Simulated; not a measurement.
Two isomers of C3H10Si2: A = `[SiH3]/C=C/C[SiH3]`, B = `C[SiH]1C[SiH2]C1`.

Isolated molecules relaxed with PBE0-D4/def2-TZVP; ΔE leaves out vibrations. CBS: MP2 limit from def2 TZ/QZ plus the TZ coupled-cluster correction, frozen cores. Functionals use def2-TZVPP. B3LYP here is the variant with VWN-RPA as its local correlation; programs differ in this. One conformer a species, not always the lowest.

Q: Which is lower in electronic energy at CCSD(T)/CBS, and by how much? (Best estimate.)

A: The calculation gave: B, by 34.0 kcal/mol.

Q: Give E(B) − E(A) in kcal/mol with ωB97M-V, CCSD(T)/def2-TZVPP, HF/def2-TZVPP, PBE0-D4, B2PLYP, CCSD/def2-TZVPP, B3LYP. (Best estimate.)

A: the program gave: ωB97M-V -36.0, CCSD(T)/def2-TZVPP -32.6, HF/def2-TZVPP -25.0, PBE0-D4 -37.7, B2PLYP -31.3, CCSD/def2-TZVPP -32.3, B3LYP -29.0. None reverses the order clearly.

Largest T1 diagnostic: 0.012.

The D4 term adds −1.3 kcal/mol with B3LYP and −0.7 kcal/mol with PBE0; it sums over pairs of atoms, weighted by their polarisabilities, and B3LYP, whose exchange is more repulsive, gets the larger term. From PBE to PBE0 (25 % exact exchange), in def2-TZVPP and without D4, E(B) − E(A) moves by −2.3 kcal/mol.

Wall-clock times of runs on species here (15 atoms): PBE0-D4/def2-TZVPP single point (2 runs), 3.7 to 5.5 s each; CCSD(T)/def2-TZVPP single point (2 runs), 9.5 to 20 min each. They ran on 4 threads of AMD EPYC 7B13 or Arm Neoverse V1. The hosts were shared with other jobs. The program was a development build.
